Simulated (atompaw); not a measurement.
## Scattering properties, PAW (atompaw) potential for Nb

* Element: niobium (Nb)
* Generator: atompaw 4.2.0.5
* Type: PAW
* Functional: PBE
* Relativity: scalar-relativistic
* Frozen core: [Kr]
* Valence charge: 5
* Reference configuration: 4d4 5s0.75 5p0.25
* Partial waves: 5s (bound): rc 3.00 bohr; 5s channel at 2.65 Ry: rc 3.00 bohr; 5p (bound): rc 3.00 bohr; 5p channel at 3.3 Ry: rc 3.00 bohr; 4d (bound): rc 2.60 bohr; 4d channel at 0.85 Ry: rc 2.60 bohr
* Local potential: bessel scheme, radius 2.40 bohr
* Core correction: smooth core density matched at 2.90 bohr
* Augmentation charge: besselshape compensation charge, radius 2.50 bohr; PAW radius 3.00 bohr; waves and projectors: custom polynom gramschmidtortho

The phase is arctan(r·u′/u) with u = r·R(r), unwrapped; energies in Ry, scanned from -2 to 5 Ry. A pole is an energy at which the radial function vanishes at the test radius. The pseudo phase is shifted by a multiple of π to meet the all-electron one at the reference energy, and phase errors are pseudo minus all-electron; the curves can meet again beyond the range given. Levels narrower than the energy grid can be missing from the lists of poles.

Task: For each channel, where are the poles, and over which energies does the pseudopotential scatter like the atom?

Result:

| channel | radius (bohr) | reference energy (Ry) | poles, all-electron | poles, pseudo | unbroken range about the reference energy with phases within 0.05 rad | phase error 1 Ry above the reference energy (rad) |
| --- | --- | --- | --- | --- | --- | --- |
| s | 3.02 | -0.31 | 1.52 | 1.45, 1.71 | below 1.6 | -0.004 |
| p | 3.02 | -0.09 | 2.51 | 1.99, 2.62 | below 1.8 | -0.045 |
| d | 3.02 | -0.25 | 0.10, 4.38 | 0.10, 4.58 | the whole range | +0.000 |

Phases in the p channel:

```csv
E (Ry),all-electron,pseudo
-2.00,1.352,1.323
-1.76,1.326,1.306
-1.52,1.300,1.285
-1.28,1.270,1.259
-1.04,1.233,1.224
-0.80,1.184,1.177
-0.56,1.114,1.110
-0.32,1.007,1.005
-0.08,0.823,0.823
0.16,0.475,0.469
0.40,-0.134,-0.168
0.64,-0.733,-0.783
0.88,-1.072,-1.117
1.12,-1.252,-1.292
1.36,-1.358,-1.396
1.60,-1.428,-1.468
1.84,-1.479,-1.528
2.08,-1.518,-1.613
2.32,-1.549,-4.598
2.56,-1.577,-4.701
2.80,-1.601,-4.738
3.04,-1.625,-4.765
3.28,-1.648,-4.790
3.52,-1.672,-4.813
3.76,-1.698,-4.837
4.00,-1.728,-4.863
4.24,-1.765,-4.892
4.48,-1.813,-4.926
4.72,-1.880,-4.968
4.96,-1.983,-5.024
```

Timing: the atompaw run behind this took 9 s of wall time on one thread (processor not recorded).
